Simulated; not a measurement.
Results of a calculation; reference values are marked as such.
Cd V, configuration [Kr] 4d7 5p1 (not the ground configuration). Code: a radial shooting solver on a logarithmic mesh with Libxc functionals. Model: scalar-relativistic Kohn-Sham, exchange-only PBE, spin-polarised, spherical densities, finite nucleus; open shells are filled with parallel spins first (spin-orbit coupling, left out, can overturn this in heavy ions); Fermi nuclear charge, rms radius 4.6087 fm.

Local quantities along the radius. ELF = 1/(1 + alpha^2) is the electron localisation function; alpha = (tau - tau_W)/tau_unif compares the Pauli kinetic energy density with that of the uniform gas (summed over spins); -r V(r) is the screened charge that the Kohn-Sham potential of spin up presents (atomic units); r v_xc is r times the local exchange-correlation potential of spin up (hartree bohr). tau is taken from the large components.

r (bohr),ELF,alpha,-r V(r),r v_xc
0.001835,0.999,0.02326,47.61,-0.1232
0.002119,0.999,0.02377,47.54,-0.1333
0.002448,0.999,0.02450,47.46,-0.1449
0.002804,0.999,0.02543,47.38,-0.1575
0.003239,0.999,0.02671,47.27,-0.1726
0.00371,0.999,0.02828,47.16,-0.1885
0.004285,0.999,0.03041,47.02,-0.2072
0.004949,0.999,0.03316,46.87,-0.2279
0.00567,0.999,0.03650,46.70,-0.2492
0.006548,0.998,0.04111,46.49,-0.2736
0.007502,0.998,0.04684,46.27,-0.2983
0.008664,0.997,0.05494,46.00,-0.3258
0.01001,0.996,0.06608,45.69,-0.3545
0.01146,0.994,0.08071,45.36,-0.3820
0.01324,0.990,0.1028,44.97,-0.4109
0.01517,0.983,0.1333,44.55,-0.4373
0.01752,0.968,0.1817,44.06,-0.4630
0.02023,0.938,0.2566,43.50,-0.4857
0.02318,0.882,0.3661,42.92,-0.5034
0.02677,0.772,0.5435,42.23,-0.5179
0.03067,0.619,0.7853,41.51,-0.5282
0.03541,0.451,1.104,40.66,-0.5366
0.0409,0.341,1.389,39.73,-0.5455
0.04686,0.315,1.475,38.77,-0.5642
0.05412,0.367,1.313,37.67,-0.6094
0.062,0.481,1.038,36.57,-0.6745
0.0716,0.622,0.7790,35.30,-0.7496
0.08269,0.723,0.6188,33.93,-0.8154
0.09474,0.760,0.5623,32.54,-0.8605
0.1094,0.731,0.6062,30.98,-0.8847
0.1264,0.617,0.7883,29.33,-0.8846
0.1448,0.447,1.111,27.70,-0.8697
0.1672,0.320,1.458,25.90,-0.8586
0.1915,0.324,1.443,24.19,-0.8935
0.2212,0.462,1.080,22.38,-0.9940
0.2555,0.642,0.7472,20.56,-1.101
0.2927,0.746,0.5837,18.86,-1.165
0.338,0.770,0.5464,17.11,-1.173
0.3873,0.703,0.6494,15.53,-1.120
0.4473,0.483,1.034,13.96,-1.018
0.5165,0.234,1.809,12.47,-0.9107
0.5918,0.198,2.013,11.16,-0.8724
0.6834,0.402,1.220,10.00,-1.019
0.783,0.665,0.7095,8.966,-1.146
0.9043,0.769,0.5477,7.931,-1.199
1.044,0.754,0.5708,7.030,-1.176
1.196,0.664,0.7114,6.334,-1.100
1.382,0.490,1.021,5.762,-0.9836
1.583,0.301,1.523,5.364,-0.8717
1.828,0.173,2.184,5.072,-0.7761
2.111,0.137,2.506,4.874,-0.7052
2.419,0.159,2.298,4.737,-0.6443
2.794,0.200,1.999,4.607,-0.5637
3.201,0.198,2.012,4.518,-0.4996
3.696,0.130,2.587,4.483,-0.4768
4.269,0.050,4.368,4.436,-0.4345
4.891,0.012,9.194,4.331,-0.3304
5.648,0.001,26.42,4.202,-0.2021
6.471,0.000,93.43,4.108,-0.1084

On this mesh the ELF has minima near r = 0.047, 0.17, 0.59, 2.1 bohr, which separate the shells, and maxima near 0.095 (0.76), 0.34 (0.77), 0.90 (0.77), 2.8 (0.20).

Cost: the calculation behind this needed 0.21 s of wall time on one thread (processor not recorded).
